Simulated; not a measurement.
Consider the substitution at a C–C bond: `CC(C)BO` + `[Cl][SnH2][SeH]` → `C[Se][SnH2][Cl]` + `CCBO`.

Computed with an electronic-structure code on PBE0-D4/def2-TZVP structures; ΔE is electronic, products minus reactants. CCSD(T)/CBS adds triple-zeta CCSD(T) − MP2 to the extrapolated MP2 energy (def2 sets, frozen cores). Functionals use def2-TZVPP. B3LYP here is the variant with VWN-RPA as its local correlation; programs differ in this. def2 core potentials past Kr. For Se, Sn outer-core shells are correlated without core-valence functions, which leaves a few kJ/mol of doubt a bond. Scalar relativity is left out up to krypton. Each species was taken in one conformer, which may not be the lowest.

`CC(C)BO`:

```xyz
14

C    -1.200    0.811    0.406
C    -0.068    0.065   -0.304
C     1.252    0.822   -0.145
B     0.071   -1.387    0.287
O    -0.090   -2.519   -0.439
H    -2.167    0.319    0.271
H    -1.291    1.834    0.028
H    -1.009    0.873    1.482
H    -0.309    0.015   -1.376
H     1.165    1.845   -0.524
H     2.072    0.337   -0.682
H     1.540    0.884    0.909
H     0.333   -1.555    1.449
H    -0.298   -2.344   -1.362
```

`[Cl][SnH2][SeH]`:

```xyz
6

Cl    0.084    2.377   -0.361
Sn   -0.075    0.234    0.551
Se    1.043   -1.412   -0.983
H     0.793    0.265    2.010
H    -1.742   -0.072    0.685
H    -0.102   -1.392   -1.902
```

`C[Se][SnH2][Cl]`:

Cartesian coordinates in Å:
```
C -0.793 -1.490 -0.128
Se -1.138 0.174 -1.107
Sn 0.759 1.467 -0.116
Cl 0.450 1.489 2.205
H -1.591 -2.173 -0.412
H -0.832 -1.307 0.943
H 0.168 -1.912 -0.416
H 2.253 0.672 -0.318
H 0.724 3.080 -0.652
```

`CCBO`:

Cartesian coordinates in Å:
```
C 0.877 -1.006 0.557
C 0.401 0.150 -0.320
B -0.963 0.781 0.131
O -1.919 1.195 -0.735
H 0.194 -1.857 0.500
H 1.867 -1.361 0.261
H 0.931 -0.705 1.606
H 0.380 -0.152 -1.375
H 1.140 0.964 -0.265
H -1.220 0.954 1.293
H -1.688 1.037 -1.655
```

```tsv
level	ΔE (kJ/mol)	difference from CCSD(T)/CBS
LDA (SPW92)	9.9	7.8
BLYP-D4	-3.4	-5.5
B97M-V	4.0	1.9
B3LYP-D4	-1.0	-3.1
r2SCANh-D4	2.6	0.5
BHLYP-D4	0.8	-1.3
ωB97M-V	3.4	1.3
revPBE	-3.2	-5.3
BLYP	-3.1	-5.2
CAM-B3LYP	4.3	2.2
HF/def2-SVP	11.1	9.0
CCSD(T)/def2-SVP	19.0	16.9
SCS-MP2/def2-TZVPP	0.9	-1.2
CCSD(T)/def2-TZVPP	3.4	1.3
MP2/def2-QZVPP	0.4	-1.7
SCS-MP2/def2-QZVPP	0.3	-1.8
CCSD(T)/CBS	2.1	0
```

Largest T1 diagnostic among the species: 0.011.

From BLYP to BHLYP (50 % exact exchange), in def2-TZVPP and without D4, ΔE moves by +6.0 kJ/mol. Leaving LDA and LC-ωPBE aside and taking each functional with its dispersion term where it has one, the values spread over 7.4 kJ/mol, from BLYP-D4 to B97M-V. LDA lies +10.0 kJ/mol from PBE without D4. At CCSD(T), def2-SVP lies +16.9 kJ/mol from the extrapolated value and def2-TZVPP +1.3 kJ/mol.

CCSD(T)/CBS has its own doubt, a few kJ/mol and more with outer-core shells, so smaller differences from it don't rank the levels.

Wall-clock times of runs on species here (6 to 14 atoms): BLYP-D4/def2-TZVPP single point (4 runs), 2 to 4.3 s each; PBE0-D4/def2-TZVPP single point (4 runs), 2.9 to 5.5 s each; r2SCANh-D4/def2-TZVPP single point (4 runs), 4.6 to 7.5 s each; B97M-V/def2-TZVPP single point (4 runs), 6.5 to 15 s each; PBE0-D4/def2-TZVP relaxation (4 runs), 21 to 51 s each; CCSD(T)/def2-TZVPP single point (4 runs), 73 s to 4.7 min each. They ran on 2 to 4 threads of Arm Neoverse V1 or Arm Neoverse V2 (where recorded). Some hosts were shared, so the times are rough. The program was a development build.
